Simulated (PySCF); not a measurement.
# Telling isomers of C5H12FOPSi apart by NMR

[PySCF 2.14.0 with density-fitted response routines: PBE0/pcSseg-1 with gauge-including orbitals; GFN2-xTB geometry; no solvent; one conformer; averaged over atoms made equivalent by symmetry, fast rotation or ring inversion; relativity neglected]

Chemical shifts δ = σref − σ; ¹H (σ = 31.72 ppm), ¹³C (σ = 186.93 ppm) against TMS, all at this level. Splittings of carbon signals by F and P are missing where no couplings were computed. Where no couplings were computed, multiplicities follow the n + 1 count of equivalent neighbours, and m marks all less simple cases (inequivalent or close neighbours, rings, F or P nearby). Shifts are as computed. Against solution values, carbons near 30 ppm lie about +3 ppm off and those near 130 ppm about +5 ppm. Of 1211 compounds with measured shifts, 218 miss one by over three times the rms of a fit or turn the order of signals round; such compounds aren't used in these exercises.

(1) Tabulate the signals of `C[P@]1(=O)CC[Si@@H](F)CC1`, `O=[P@@H]1CCC[C@@H](F)[C@@H]1[SiH3]` and their relative energies.

(2) What is the quickest way to tell C[P@]1(=O)CC[Si@@H](F)CC1 from O=[P@@H]1CCC[C@@H](F)[C@@H]1[SiH3]?

Results:

(1) 
```tsv
SMILES	carbon types	δC	δH	E rel. (kcal/mol)
C[P@]1(=O)CC[Si@@H](F)CC1	4×CH2 1×CH3	28.2, 19.9, 9.0	5.16 (m, 1H), 2.01 (m, 2H), 1.98 (m, 2H), 1.27 (m, 2H), 1.17 (m, 3H), 1.15 (m, 2H)	0.0
O=[P@@H]1CCC[C@@H](F)[C@@H]1[SiH3]	2×CH 3×CH2	93.3, 40.8, 35.1, 32.7, 20.9	7.46 (m, 1H), 5.11 (m, 1H), 4.14 (m, 3H), 2.43 (m, 1H), 2.31 (m, 1H), 2.01 (m, 1H), 1.97 (m, 1H), 1.42 (m, 1H), 1.00 (m, 1H), 0.99 (m, 1H)	59.3
```

Energies are electronic energies at PBE0/pcSseg-1 on these geometries, without zero-point or thermal terms, each for the one conformer computed, which needn't be the lowest.

(2) Count the carbon signals: 3 against 5. The first has a methyl carbon bonded to P (CH3) at 19.9 ppm, the second an sp3 CH bonded to F at 93.3 ppm. Their most deshielded carbons lie at 28.2 and 93.3 ppm. In the proton spectra the most deshielded non-exchanging signals are 5.16 (m, 1H) and 7.46 (m, 1H).

Cost: two timed runs behind this (PBE0/pcSseg-1 NMR shielding; inputs of 21 atoms) needed 2.3 min of wall time each, on one thread (processor not recorded).
